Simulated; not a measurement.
`BC1=C[SiH2]O1` + `CN[SiH3]` → `BN(C)[SiH3]` + `C1=C[SiH2]O1` at 400 K and 1 bar (ligand exchange at a B–C bond).

Program: an electronic-structure code. Geometries: PBE0-D4/def2-TZVP. ΔE: electronic, gas phase. CBS: MP2 limit from def2 TZ/QZ plus the TZ coupled-cluster correction, frozen cores.

```json
{"species": "`BC1=C[SiH2]O1`", "CCSD(T)/CBS energy (Eh)": "-468.11878", "H − E (kJ/mol)": "195.7", "S (J/(mol·K))": "348.9"}
{"species": "`CN[SiH3]`", "CCSD(T)/CBS energy (Eh)": "-386.04948", "H − E (kJ/mol)": "233.7", "S (J/(mol·K))": "327.3"}
{"species": "`BN(C)[SiH3]`", "CCSD(T)/CBS energy (Eh)": "-411.47782", "H − E (kJ/mol)": "271.1", "S (J/(mol·K))": "354.8"}
{"species": "`C1=C[SiH2]O1`", "CCSD(T)/CBS energy (Eh)": "-442.73880", "H − E (kJ/mol)": "160.7", "S (J/(mol·K))": "303.4"}
```

H − E and S are ideal-gas, rigid-rotor, harmonic terms from PBE0-D4/def2-TZVP, for one conformer and one mirror image of each species. 1 Eh = 2625.50 kJ/mol, R = 8.31446 J/(mol·K).

Task: By hand: ΔE, ΔH, ΔS and ΔG.

Result: ΔE = (-411.47782) + (-442.73880) − (-468.11878) − (-386.04948) = -0.04836 Eh = -127.0 kJ/mol. Δ(H − E) = 271.1 + 160.7 − 195.7 − 233.7 = 2.4, so ΔH = -124.6 kJ/mol. ΔS = 354.8 + 303.4 − 348.9 − 327.3 = -18.0 J/(mol·K). ΔG = -124.6 − 400 × (-18.0)/1000 = -117.4 kJ/mol.

Task: By hand: the equilibrium constant, and the temperature at which ΔG would vanish if ΔH and ΔS stayed fixed.

Result: log₁₀ K = −ΔG/(RT ln 10) = 15.3. ΔG = 0 at ΔH/ΔS = 6922 K, far beyond where these terms or the molecules hold.

ΔH outweighs TΔS. A doubt of 5 kJ/mol in ΔE shifts log₁₀ K by 0.7 here. Other conformers and mirror images would add mixing entropy, several J/(mol·K) or more a flexible species. These are equilibria of isolated gas molecules and say nothing of rates. Largest T1 diagnostic: 0.014 (customary marks: 0.02 for closed shells, 0.045 for open ones).

Wall-clock times of runs on species here (8 to 12 atoms): PBE0-D4/def2-TZVP relaxation (4 runs), 16 to 52 s each; PBE0-D4/def2-TZVP vibrational analysis (4 runs), 84 s to 3.8 min each. They ran on 2 threads of AMD EPYC 9R45 or Arm Neoverse V1 (where recorded). Some hosts were shared, and the program was a development build.
